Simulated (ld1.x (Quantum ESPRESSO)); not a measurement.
## nickel TM: all-electron and pseudo phase curves

* Element: Ni
* Generator: ld1.x (Quantum ESPRESSO) 7.5
* Type: norm-conserving Troullier–Martins (Kleinman–Bylander form)
* Functional: PW91
* Relativity: scalar-relativistic
* Frozen core: [Ne]
* Valence charge: 18
* Reference configuration: 3s2 3p6 3d8 4s1 4p1
* Partial waves: 3p (bound): rc 1.10 bohr; 3d (bound): rc 1.35 bohr; 3s (bound): rc 0.80 bohr
* Local potential: the s channel
* Core correction: none

Occupied shells without a wave of their own: 4p, 4s. They enter only through the test configuration that unscreens the potential.

The phase is arctan(r·u′/u) with u = r·R(r), unwrapped; energies in Ry, scanned from -10 to 5 Ry. A pole is an energy at which the radial function vanishes at the test radius. The pseudo phase is shifted by a multiple of π to meet the all-electron one at the reference energy, and phase errors are pseudo minus all-electron; the curves can meet again beyond the range given. Levels narrower than the energy grid can be missing from the lists of poles.

Q: For each channel, where are the poles, and over which energies does the pseudopotential scatter like the atom?

A:

```csv
channel,radius (bohr),reference energy (Ry),"poles, all-electron","poles, pseudo",unbroken range about the reference energy with phases within 0.05 rad,phase error 1 Ry above the reference energy (rad)
s,1.51,-8.31,-7.92,-7.92,below 1.3,-0.000
p,1.51,-5.40,-4.83,-4.83,below 3.2,-0.000
d,1.51,-0.80,0.22,0.23,below 4.1,+0.003
```

Phases in the d channel:

| E (Ry) | all-electron | pseudo |
| --- | --- | --- |
| -10.00 | 1.361 | 1.361 |
| -9.76 | 1.358 | 1.358 |
| -9.52 | 1.355 | 1.356 |
| -9.28 | 1.353 | 1.353 |
| -9.04 | 1.349 | 1.350 |
| -8.80 | 1.346 | 1.347 |
| -8.56 | 1.343 | 1.343 |
| -8.32 | 1.339 | 1.340 |
| -8.08 | 1.336 | 1.336 |
| -7.84 | 1.332 | 1.332 |
| -7.60 | 1.328 | 1.328 |
| -7.36 | 1.324 | 1.324 |
| -7.12 | 1.319 | 1.320 |
| -6.88 | 1.315 | 1.315 |
| -6.64 | 1.309 | 1.310 |
| -6.40 | 1.304 | 1.304 |
| -6.16 | 1.298 | 1.299 |
| -5.92 | 1.292 | 1.292 |
| -5.68 | 1.285 | 1.286 |
| -5.44 | 1.278 | 1.278 |
| -5.20 | 1.270 | 1.270 |
| -4.96 | 1.261 | 1.262 |
| -4.72 | 1.251 | 1.252 |
| -4.48 | 1.240 | 1.241 |
| -4.24 | 1.228 | 1.229 |
| -4.00 | 1.214 | 1.216 |
| -3.76 | 1.198 | 1.200 |
| -3.52 | 1.180 | 1.181 |
| -3.28 | 1.158 | 1.160 |
| -3.04 | 1.131 | 1.133 |
| -2.80 | 1.098 | 1.100 |
| -2.56 | 1.056 | 1.058 |
| -2.32 | 0.999 | 1.002 |
| -2.08 | 0.919 | 0.922 |
| -1.84 | 0.799 | 0.802 |
| -1.60 | 0.601 | 0.605 |
| -1.36 | 0.257 | 0.261 |
| -1.12 | -0.279 | -0.277 |
| -0.88 | -0.806 | -0.806 |
| -0.64 | -1.140 | -1.140 |
| -0.40 | -1.333 | -1.332 |
| -0.16 | -1.453 | -1.451 |
| 0.08 | -1.534 | -1.532 |
| 0.32 | -1.593 | -1.590 |
| 0.56 | -1.640 | -1.636 |
| 0.80 | -1.677 | -1.673 |
| 1.04 | -1.710 | -1.704 |
| 1.28 | -1.739 | -1.732 |
| 1.52 | -1.765 | -1.757 |
| 1.76 | -1.790 | -1.781 |
| 2.00 | -1.815 | -1.804 |
| 2.24 | -1.839 | -1.826 |
| 2.48 | -1.863 | -1.849 |
| 2.72 | -1.889 | -1.871 |
| 2.96 | -1.916 | -1.895 |
| 3.20 | -1.944 | -1.920 |
| 3.44 | -1.976 | -1.947 |
| 3.68 | -2.011 | -1.976 |
| 3.92 | -2.050 | -2.008 |
| 4.16 | -2.094 | -2.043 |
| 4.40 | -2.145 | -2.083 |
| 4.64 | -2.205 | -2.128 |
| 4.88 | -2.276 | -2.180 |

Cost: the calculation behind this needed 4.8 s of wall time on one thread (processor not recorded).
